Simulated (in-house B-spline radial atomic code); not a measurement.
Rn. Computed with a B-spline radial atomic code. Model: non-relativistic spherical atom: semilocal Troullier-Martins pseudo-atom, one channel per l, against all electrons, high spin, G0W0 and RPA with empty states to l = 8, local potential for every l without a channel, a model core (radius 0 = none) keeps its share of the functional.

The core holds an angular momentum without a channel of its own, so the local potential lets valence electrons into it.

Without relativity these are model numbers for so heavy an element.

What the tables leave out is listed at the end.

The pseudopotential gives back the lowest level of each angular momentum of its own functional in the configuration it was made in; a second state of the same l is only approximately right. Exact exchange, RPA and GW see the smooth pseudo-orbitals and miss the exchange with the core, for which the functional's share stands in. The column with an uncorrelated core keeps all orbitals and exact exchange, and so separates missing core correlation from pseudisation. Only the three outermost levels and the lowest empty one were computed. RPA here is direct RPA, with no exchange kernel, and its energies carry an (l + 1/2)⁻⁴ tail. A hybrid on a potential with a model core restores only its own semilocal share of the core's exchange.

Command:
```bash
python run_psgw.py task.json out
```
Settings (lengths in bohr, energies in hartree):
```
Z                      86
electrons              86
configuration          [Xe] 4f14 5d10 6s2 6p6
generated_in           [Xe] 4f14 5d10 6s2 6p6
functional             pbe,pbe
core_shells            13
radius_factor          1.3
core_correction        True
```

Run time, properties included: 43 s on 1 thread of Arm Neoverse N1, with other jobs on the host.

Given: made with PBE; model core radius 1.566 bohr; local radius 2.485 bohr; mean-field start PBE.

Valence shells of the generating configuration: 6s, 6p.

Channel: s 2.437, p 2.754 (radii in bohr).

Computed: largest level miss in the spin-unpolarised generating configuration 0 eV; valence RPA correlation energy pseudo -0.44278 hartree; all-electron RPA polarisability, core included 31.361 bohr³; pseudo-atom RPA polarisability 33.45 bohr³.

| level | occupied | mean-field all-electron (eV) | mean-field pseudo minus all (eV) | G0W0 all-electron (eV) | G0W0 uncorrelated core minus all (eV) | G0W0 pseudo minus all (eV) | exchange self-energy all-electron (eV) | exchange self-energy pseudo (eV) |
| --- | --- | --- | --- | --- | --- | --- | --- | --- |
| 6p | 1 | -7.8301 | 0 | -11.677 | 0.32 | 0.024 | -17.571 | -14.257 |

Q: What is the valence RPA correlation energy all-electron orbitals?

A: -0.32471 hartree.

Given: mean-field start PBE0.

Computed: valence RPA correlation energy all-electron orbitals -0.29792 hartree; all-electron RPA polarisability, core included 27.521 bohr³; pseudo-atom RPA polarisability 29.823 bohr³.

```
level  occupied  mean-field all-electron (eV)  mean-field pseudo minus all (eV)  G0W0 all-electron (eV)  G0W0 uncorrelated core minus all (eV)  G0W0 pseudo minus all (eV)  exchange self-energy all-electron (eV)  exchange self-energy pseudo (eV)
   6p         1                       -9.0281                             0.035                 -11.891                                  0.324                       0.035                                 -17.576                             -14.2
```

Q: What is the valence RPA correlation energy pseudo?

A: -0.39134 hartree.

Among the listed levels the largest G0W0 shift of the pseudo-atom is +0.04 eV, for 6p on the PBE0 start, while leaving the core uncorrelated moves that level by +0.32 eV. The rest, -0.29 eV, comes from pseudisation and the lost core exchange. Not in the tables (levels of low weight, unsolved or above zero; the highest and the empty levels are kept at any weight): on PBE the G0W0 levels 6s (pseudo minus all -1.46 eV, weights 0.05 and 0.08); on PBE0 the G0W0 levels 6s (pseudo minus all +2.25 eV, weights 0.31 and 0.23); no Hartree-Fock pseudo-atom is run with a model core.
